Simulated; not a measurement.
CH$_{8}$AlBSi, SMILES `[BH2][AlH][CH2][SiH3]`. The species carries charge 0 and has multiplicity 1.

```xyz
12

B     1.614    1.821   -1.090
Al    1.231   -0.175   -0.491
C     0.008   -0.591    0.981
Si   -1.767   -0.764    0.435
H     0.948    2.393   -1.908
H     2.515    2.478   -0.645
H     1.916   -1.399   -1.253
H     0.046    0.194    1.745
H     0.314   -1.534    1.447
H    -1.886   -1.795   -0.635
H    -2.259    0.524   -0.131
H    -2.680   -1.153    1.545
```

Question: List the harmonic frequencies (cm⁻¹, unscaled) at PBE0-D4/def2-TZVP. (Estimate.)

Answer: the program gave: 23, 81, 119, 157, 201, 342, 462, 506, 546, 549, 593, 685, 747, 759, 850, 938, 948, 956, 969, 972, 1150, 1377, 1885, 2205, 2206, 2208, 2554, 2625, 3046, 3109.

Question: Is this a minimum?

Answer: Yes, all 30 modes are real.

Question: Give the ideal-gas thermochemistry at 298.15 K and 1 bar (rigid rotor, harmonic oscillator; point group C1, symmetry number 1).

Answer: Zero-point energy 202.0 kJ/mol; H(298) − E = 226.5 kJ/mol; entropy 376.6 J/(mol·K), of which translation 164.4, rotation 112.3, vibration 99.8; G(298) − E = 114.2 kJ/mol. Modes under 100 cm⁻¹ are hindered rotations or soft bends, so the harmonic entropy is rough.

Question: And at 400, 500, 600, 800 and 1000 K?

Answer: 
```tsv
T (K)	H − E (kJ/mol)	S (J/mol/K)	G − E (kJ/mol)
400	240.8	417.7	73.7
500	257.1	453.9	30.1
600	275.0	486.6	-16.9
800	314.8	543.7	-120.1
1000	358.6	592.5	-233.8
```

Wall-clock times of runs on this molecule (12 atoms): PBE0-D4/def2-TZVP relaxation, 26 s; PBE0-D4/def2-TZVP vibrational analysis, 3.5 min. They ran on 2 threads of Arm Neoverse V2. The hosts were shared, and the program was a development build.
